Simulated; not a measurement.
Question: The mean radii <r> (bohr) of the occupied orbitals of an atom or ion are listed with their occupations. Method: Dirac Kohn-Sham, BLYP, spin-unpolarised, spherical densities, finite nucleus; Fermi nuclear charge, rms radius of each element as measured or else 0.836 A^(1/3) + 0.57 fm; computed with a radial shooting solver on a logarithmic mesh with Libxc functionals.

| orbital | occ. | <r> |
|---|---|---|
| 1s1/2 | 2 | 0.009487 |
| 2s1/2 | 2 | 0.03886 |
| 2p1/2 | 2 | 0.02992 |
| 2p3/2 | 4 | 0.04369 |
| 3s1/2 | 2 | 0.1034 |
| 3p1/2 | 2 | 0.09523 |
| 3p3/2 | 4 | 0.1198 |
| 3d3/2 | 4 | 0.1020 |
| 3d5/2 | 6 | 0.1085 |
| 4s1/2 | 2 | 0.2219 |
| 4p1/2 | 2 | 0.2170 |
| 4p3/2 | 4 | 0.2615 |
| 4d3/2 | 4 | 0.2527 |
| 4d5/2 | 6 | 0.2644 |
| 4f5/2 | 6 | 0.2434 |
| 4f7/2 | 8 | 0.2488 |
| 5s1/2 | 2 | 0.4378 |
| 5p1/2 | 2 | 0.4436 |
| 5p3/2 | 4 | 0.5302 |
| 5d3/2 | 4 | 0.5583 |
| 5d5/2 | 6 | 0.5837 |
| 6s1/2 | 2 | 0.8861 |
| 6p1/2 | 2 | 0.9399 |
| 5f5/2 | 6 | 0.6668 |
| 5f7/2 | 8 | 0.6826 |
| 6p3/2 | 4 | 1.167 |
| 6d3/2 | 4 | 1.498 |
| 7s1/2 | 2 | 2.221 |
| 6d5/2 | 6 | 1.620 |
| 7p1/2 | 2 | 2.844 |

Name the element and its charge. Open shells, if any, fill j = l - 1/2 first.

Answer: Z = 114, flerovium, charge 0: Fl in [Rn] 5f14 6d10 7s2 7p2. The 1s radius gives Z: for a bare nucleus <r> = (2 gamma + 1)/(2Z) with gamma = sqrt(1 - (Z/c)^2), 0.009254 bohr for Z = 114, and screening makes it slightly larger (0.009487 here). The occupations add up to 114, and the charge is Z minus that.

The calculation behind this needed 0.33 s of wall time on one thread (processor not recorded).
